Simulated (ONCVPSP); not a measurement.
**Scattering properties, ONCV potential for La (Z = 57)**

```json
{
  "Element": "La (Z = 57)",
  "Generator": "ONCVPSP 4.0.1",
  "Type": "optimised norm-conserving Vanderbilt (ONCV)",
  "Functional": "LDA (Perdew-Wang 92)",
  "Relativity": "scalar-relativistic",
  "Frozen core": "[Kr] 4d10",
  "Valence charge": "11",
  "Reference configuration": "5s2 5p6 5d1.5 6s1.5",
  "Partial waves": "5s+6s: rc 2.10 bohr, ncon 4, nbas 7, qcut 5.3 1/bohr, 2 projectors; 5p: rc 2.40 bohr, ncon 4, nbas 7, qcut 6 1/bohr, 2 projectors, debl 0.6 Ha; 5d: rc 3.15 bohr, ncon 4, nbas 8, qcut 3.9 1/bohr, 2 projectors, debl 0.7 Ha; f scattering state at 0.11 Ha: rc 2.45 bohr, ncon 4, nbas 9, qcut 3.9 1/bohr, 3 projectors, debl 1.2 Ha",
  "Local potential": "polynomial inside 1.90 bohr (lpopt 5, dvloc0 -1 Ha)",
  "Core correction": "none"
}
```

In the p channel the program set the typed energies aside and used -0.798, 0.250 Ha. In the f channel the program set the typed energies aside and used -0.138, 1.062, 2.262 Ha.

The phase is arctan(r·R′/R) of the radial function R(r), unwrapped; energies in Ha, scanned from -3 to 5 Ha. A pole is an energy at which the radial function vanishes at the test radius. The pseudo phase is shifted by a multiple of π to meet the all-electron one at the reference energy, and phase errors are pseudo minus all-electron; the curves can meet again beyond the range given. Levels narrower than the energy grid can be missing from the lists of poles.

```
channel  radius (bohr)  reference energy (Ha)  poles, all-electron  poles, pseudo  unbroken range about the reference energy with phases within 0.05 rad  phase error 1 Ha above the reference energy (rad)
      s           2.13                  -0.13                -0.81    -0.81, 3.07                                                              below 2.8                                             -0.001
      p           2.43                  -0.80          -0.34, 4.26    -0.34, 4.02                                                              below 4.7                                             +0.000
      d           3.20                  -0.10           0.24, 2.63     0.24, 2.63                                                              below 3.9                                             -0.000
      f           2.49                  -0.14          -0.06, 2.51    -0.06, 2.51                                                              below 3.6                                             +0.001
```

Note: ghosts flagged at negative energy: f at -176.7 eV; GHOST(+) flagged for s at 85.7 eV, f at 556.2 eV. A true bound ghost makes a file unfit for plane-wave use.

Phases in the p channel:

```tsv
E (Ha)	all-electron	pseudo
-2.98	1.323	1.323
-2.54	1.281	1.281
-2.10	1.206	1.206
-1.66	1.029	1.028
-1.22	0.173	0.173
-0.78	-1.279	-1.279
-0.34	-1.572	-1.572
0.10	-1.711	-1.711
0.54	-1.853	-1.853
0.98	-2.131	-2.131
1.42	-3.084	-3.093
1.86	-4.139	-4.147
2.30	-4.433	-4.439
2.74	-4.551	-4.558
3.18	-4.617	-4.625
3.62	-4.662	-4.674
4.06	-4.698	-4.716
4.50	-4.729	-4.764
4.94	-4.761	-4.846
```

Cost: the ONCVPSP run behind this took 5.3 s (wall time) on one thread (processor not recorded).
